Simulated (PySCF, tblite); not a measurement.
Isomers of C7H11FOSi, one GFN2-xTB conformer each. Single-point energies are computed at PBE0/pcSseg-1 (PySCF, gas phase, no added dispersion term), electronic only.

Task: Rank them by PBE0/pcSseg-1 energy, lowest first (kcal/mol).
A. `[CH:1]#[C:2][CH2:3][C@:4]([F:5])([SiH2:6][CH3:7])[C:8]([CH3:9])=[O:10]` with C2–C3–C4–F5 77°, C3–C4–Si6–C7 -51°, C3–C4–C8–C9 -137°
B. `[CH2:1]=[C:2]([CH3:3])[C@@H:4]1[C:5](=[CH2:6])[C@@H:7]1[O:8][SiH2:9][F:10]` with C1–C2–C4–C5 -17°, C5–C7–O8–Si9 -34°, C7–O8–Si9–F10 164°
C. `[CH2:1]=[CH:2][Si@H:3](/[CH:4]=[CH:5]\[CH:6]=[CH:7]\[F:8])[O:9][CH3:10]` with C1–C2–Si3–C4 96°, C2–Si3–C4–C5 63°, C4–C5–C6–C7 -179°, C2–Si3–O9–C10 -64°

Result: B (0.0), C (22.3), A (39.5).

As drawn, the lowest has a three-membered ring, an Si–O bond and an Si–F bond, which the highest lacks; the highest has a C=O bond, a C≡C bond and an Si–C bond, which the lowest lacks. GFN2-xTB itself gives, in the same order: 0.0, 62.5, 76.5. Both levels put the same isomer lowest; measured from each level's own lowest isomer, the values differ by up to 40.2 kcal/mol (C=C[Si@H](/C=C\C=C\F)OC: 62.5 against 22.3).

Task: Which frontier levels, dipoles and rotational constants go with these structures?

Result: 
```json
{"SMILES": "C=C(C)[C@@H]1C(=C)[C@@H]1O[SiH2]F", "HOMO (eV, PBE0/pcSseg-1)": "-7.29", "LUMO (eV)": "-0.51", "dipole (D)": "3.12", "A, B, C (MHz)": "1444, 885.0, 699.1"}
{"SMILES": "C=C[Si@H](/C=C\\C=C\\F)OC", "HOMO (eV, PBE0/pcSseg-1)": "-6.74", "LUMO (eV)": "-1.05", "dipole (D)": "1.12", "A, B, C (MHz)": "2134, 478.6, 424.9"}
{"SMILES": "C#CC[C@](F)([SiH2]C)C(C)=O", "HOMO (eV, PBE0/pcSseg-1)": "-7.41", "LUMO (eV)": "-0.89", "dipole (D)": "0.94", "A, B, C (MHz)": "1464, 920.8, 781.7"}
```

Task: What happens when harmonic zero-point energies from GFN2-xTB frequencies are added?

Result: 
```tsv
SMILES	ZPE (kcal/mol)	electronic (kcal/mol)	with ZPE (kcal/mol)
C=C(C)[C@@H]1C(=C)[C@@H]1O[SiH2]F	99.1	0.0	0.0
C=C[Si@H](/C=C\C=C\F)OC	98.9	22.3	22.0
C#CC[C@](F)([SiH2]C)C(C)=O	96.7	39.5	37.1
```

The zero-point energies span 2.4 kcal/mol. The order is unchanged.

Wall-clock times with 21 atoms in the input: PBE0/pcSseg-1 NMR shielding in PySCF (3 runs), 1.7 to 2 min each. They ran on one thread of Arm Neoverse N1. Each time covers all that its run computed. The hosts were shared with other jobs, which can slow a run.
